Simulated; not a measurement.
Species: N. Configuration: 1s1.75 2s2 2p3.25 (fractional occupations, a model configuration). All-electron calculation, non-relativistic Kohn-Sham, exchange-only PBE, spin-polarised, spherical densities, point nucleus; open shells are filled with parallel spins first. Program: a radial shooting solver on a logarithmic mesh with Libxc functionals.

X-ray form factor f0, the Fourier transform of the density (f0(0) = 7):

sin(theta)/lambda (1/angstrom),f0 (electrons)
0.05,6.772
0.1,6.169
0.15,5.372
0.2,4.549
0.25,3.803
0.3,3.179
0.4,2.304
0.5,1.807
0.6,1.534
0.8,1.270
1,1.108
1.25,0.921
1.5,0.746
2,0.468

Timing: the run behind this took 0.06 s on one thread (processor not recorded).
